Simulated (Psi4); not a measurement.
H$_{6}$Al$_{2}$O$_{2}$, singlet, geometry from GFN2-xTB (such geometries of metal compounds can be far from the true shape), atoms displaced at random by about 0.1 Å a coordinate; PBE0/STO-3G (Psi4).

Psi4 was given this input:
```
memory 2 GB

molecule mol {
0 1
  Al    1.445100    0.124981   -0.194676
  Al   -1.384287   -0.039989   -0.083141
  O    -0.185684    1.282690   -0.031036
  H    -0.231137    2.180005   -0.271351
  H     2.132709    0.359454    1.326823
  H     2.108860    0.256192   -1.192394
  O     0.147588   -1.245678    0.073327
  H     0.269537   -2.050891   -0.081436
  H    -2.014197   -0.246324    1.306939
  H    -2.166073   -0.283211   -1.415837
}

set basis sto-3g
set reference rks
set step_type sd

optimize('pbe0')
print_variables()
```

The log (banner, timings and long lists left out):

```
gradient() will perform analytic gradient computation.

   => Loading Basis Set <=

    Name: STO-3G
    Role: ORBITAL
    Keyword: BASIS

         ---------------------------------------------------------
                                   SCF
               by Justin Turney, Rob Parrish, Andy Simmonett
                          and Daniel G. A. Smith
                              RKS Reference
         ---------------------------------------------------------

  ==> Geometry <==

    Molecular point group: c1
    Full point group: C1

    Geometry (in Angstrom), charge = 0, multiplicity = 1:

       Center              X                  Y                   Z               Mass
    ------------   -----------------  -----------------  -----------------  -----------------
         AL           1.432796011425     0.091262166477    -0.116966031562    26.981538530000
         AL          -1.396590988575    -0.073707833523    -0.005431031562    26.981538530000
         O           -0.197987988575     1.248971166477     0.046673968438    15.994914619570
         H           -0.243440988575     2.146286166477    -0.193641031562     1.007825032230
         H            2.120405011425     0.325735166477     1.404532968438     1.007825032230
         H            2.096556011425     0.222473166477    -1.114684031562     1.007825032230
         O            0.135284011425    -1.279396833523     0.151036968438    15.994914619570
         H            0.257233011425    -2.084609833523    -0.003726031562     1.007825032230
         H           -2.026500988575    -0.280042833523     1.384648968438     1.007825032230
         H           -2.178376988575    -0.316929833523    -1.338127031562     1.007825032230

  Running in c1 symmetry.

  Rotational constants: A =      0.24596  B =      0.12522  C =      0.08966 [cm^-1]
  Rotational constants: A =   7373.64785  B =   3754.05473  C =   2687.81378 [MHz]
  Nuclear repulsion =  223.246795689865905

  Charge       = 0
  Multiplicity = 1
  Electrons    = 48
  Nalpha       = 24
  Nbeta        = 24

  ==> Algorithm <==

  SCF Algorithm Type is DF.
  DIIS enabled.
  MOM disabled.
  Fractional occupation disabled.
  Guess Type is SAD.
  Energy threshold   = 1.00e-08
  Density threshold  = 1.00e-08
  Integral threshold = 1.00e-12

  ==> Primary Basis <==

  Basis Set: STO-3G
    Blend: STO-3G
    Number of shells: 22
    Number of basis functions: 34
    Number of Cartesian functions: 34
    Spherical Harmonics?: true
    Max angular momentum: 1

  ==> DFT Potential <==

   => LibXC <=

    Version 7.1.2
    S. Lehtola, C. Steigemann, M. J. T. Oliveira, and M. A. L. Marques,  SoftwareX 7, 1–5 (2018) (10.1016/j.softx.2017.11.002)

   => Composite Functional: PBE0 <=

    PBE0 Hyb-GGA Exchange-Correlation Functional

    C. Adamo and V. Barone,  J. Chem. Phys. 110, 6158 (1999) (10.1063/1.478522)
    M. Ernzerhof and G. E. Scuseria,  J. Chem. Phys. 110, 5029 (1999) (10.1063/1.478401)

    Deriv               =              1
    GGA                 =           TRUE
    Meta                =          FALSE

    Exchange Hybrid     =           TRUE
    MP2 Hybrid          =          FALSE

   => Exchange Functionals <=

    0.7500   Perdew, Burke & Ernzerhof

   => Exact (HF) Exchange <=

    0.2500               HF

   => Correlation Functionals <=

    1.0000   Perdew, Burke & Ernzerhof

   => LibXC Density Thresholds  <==

    XC_HYB_GGA_XC_PBEH:  1.00E-15

   => Molecular Quadrature <=

    Radial Scheme          =       TREUTLER
    Pruning Scheme         =           NONE
    Nuclear Scheme         =       TREUTLER

    Blocking Scheme        =         OCTREE
    BS radius alpha        =              1
    Pruning alpha          =              1
    Radial Points          =             75
    Spherical Points       =            302
    Total Points           =         212027
    Total Blocks           =           1630
    Max Points             =            256
[...]
  @DF-RKS Final Energy:  -630.77465084498465
    Total Energy =                       -630.7746508449846488
  @DF-RKS Final Energy:  -630.77468549975663
    Total Energy =                       -630.7746854997566288
  @DF-RKS Final Energy:  -630.77469725480557
    Total Energy =                       -630.7746972548055737
  @DF-RKS Final Energy:  -630.77472137508528
    Total Energy =                       -630.7747213750852779
  @DF-RKS Final Energy:  -630.77473027540782
    Total Energy =                       -630.7747302754078191
  @DF-RKS Final Energy:  -630.77476366656231
    Total Energy =                       -630.7747636665623077
  @DF-RKS Final Energy:  -630.77477510565325
    Total Energy =                       -630.7747751056532479
[...]
	           D(6,1,2,9)     179.74897        0.00000        0.01043     179.75940
	          D(6,1,2,10)       0.39832       -0.00001       -0.04603       0.35229
	           D(6,1,7,8)      44.62630       -0.00004       -0.14773      44.47857
	           D(7,1,2,9)      84.72968        0.00000        0.00867      84.73835
	          D(7,1,2,10)     -94.62097       -0.00001       -0.04780     -94.66876
	           D(8,7,2,9)      96.01502        0.00004        0.16278      96.17780
	          D(8,7,2,10)     -44.46854        0.00003        0.12721     -44.34133
	-------------------------------------------------------------------------------

	                                 ==> Convergence Check <==

	Measures of convergence in internal coordinates in au.

	Criteria marked as inactive (o), active & met (*), and active & unmet ( ).

	----------------------------------------------------------------------------------------------
	   Step    Total Energy     Delta E     Max Force     RMS Force      Max Disp      RMS Disp
	----------------------------------------------------------------------------------------------
	  Convergence Criteria     1.00e-06 *    3.00e-04 *             o    1.20e-03 *             o
	----------------------------------------------------------------------------------------------
	    50    -630.77477511   -1.14e-05      1.18e-03      2.97e-04 o    5.74e-03      1.44e-03 o  ~
	----------------------------------------------------------------------------------------------

Next Geometry in Ang
	Fragment 1 (Ang)

	   Al   1.3732224945   0.1641330498  -0.0180018503
	   Al  -1.3727565160  -0.1662539172  -0.0303177171
	    O  -0.1382196676   1.1404390055   0.0305412956
	    H  -0.2457651118   2.0472887098  -0.3653951211
	    H   2.1828591279   0.3119284488   1.2312131981
	    H   2.0052174020   0.1976363815  -1.3769509466
	    O   0.1370527740  -1.1360454676   0.1121083946
	    H   0.2499202384  -2.0662015970  -0.2188372314
	    H  -2.2052959666  -0.2328089570   1.2107580796
	    H  -1.9796824783  -0.2902806034  -1.3954735181

    Structure for next step:
    Molecular point group: c1
    Full point group: C1

    Geometry (in Angstrom), charge = 0, multiplicity = 1:

    AL           1.373209250811     0.164346544064    -0.018611529041
    AL          -1.372769759754    -0.166040422909    -0.030927395930
    O           -0.138232911379     1.140652499807     0.029931616765
    H           -0.245778355495     2.047502204105    -0.366004799862
    H            2.182845884151     0.312141943092     1.230603519280
    H            2.005204158260     0.197849875800    -1.377560625354
    O            0.137039530268    -1.135831973251     0.111498715768
    H            0.249906994707    -2.065988102743    -0.219446910199
    H           -2.205309210350    -0.232595462725     1.210148400777
    H           -1.979695722006    -0.290067109098    -1.396083196930

PsiException: Could not converge geometry optimization in 50 iterations.

Traceback (most recent call last):
  File "psi4", line 375, in <module>
  File "<string>", line 32, in <module>
  File "site-packages/psi4/driver/driver.py", line 1371, in optimize

psi4.driver.p4util.exceptions.OptimizationConvergenceError: Could not converge geometry optimization in 50 iterations.

Printing out the relevant lines from the Psithon --> Python processed input file:
    ""","mol")
    core.IO.set_default_namespace("mol")
    core.set_global_option("BASIS", "sto-3g")
    core.set_global_option("REFERENCE", "rks")
    core.set_global_option("STEP_TYPE", "sd")
--> optimize('pbe0')
    print_variables()

!-------------------------------------------------------------!
!                                                             !
!  Could not converge geometry optimization in 50 iterations. !
!                                                             !
!-------------------------------------------------------------!
```

The run did not converge; its last values are not results.
